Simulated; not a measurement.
Consider the ligand exchange at a Zn–S bond: `C[S][ZnH]` + `[OH][GeH3]` → `[ZnH][O][GeH3]` + CH₃SH.

Calculated with an electronic-structure code (gas phase, PBE0-D4/def2-TZVP geometries, no zero-point term in ΔE). CBS: MP2 limit from def2 TZ/QZ plus the TZ coupled-cluster correction, frozen cores. This one scheme is used for every species. DFT in def2-TZVPP. For Ge outer-core shells are correlated without core-valence functions, which leaves a few kJ/mol of doubt a bond. Scalar relativity is left out up to krypton.

```tsv
level	ΔE (kJ/mol)
PBE0-D4	29.8
r2SCANh	24.2
```

Problem. What does CCSD(T)/CBS give? (Estimate.)

Solution. The program gave: +20.6 kJ/mol. The listed levels differ from it by 9.2, 3.6 kJ/mol.

Largest T1 diagnostic among the species: 0.016.

In def2-TZVPP, CCSD(T) changes the Hartree–Fock value by −5.2 kJ/mol (the triples alone add +0.1 kJ/mol) and MP2 by −5.1 kJ/mol. From r2SCAN to r2SCAN0 (25 % exact exchange), in def2-TZVPP and without D4, ΔE moves by +3.1 kJ/mol. At CCSD(T), def2-SVP lies −22.8 kJ/mol from the extrapolated value and def2-TZVPP −5.4 kJ/mol.

Wall-clock times of runs on species here (6 to 7 atoms): CCSD(T)/def2-SVP single point (2 runs), 0.2 to 0.45 s each on 4 threads; PBE0-D4/def2-TZVP vibrational analysis (4 runs), 7.5 to 86 s each on 2 to 4 threads. They ran on various Arm Neoverse and Intel Xeon processors. The hosts were shared, and the program was a development build.
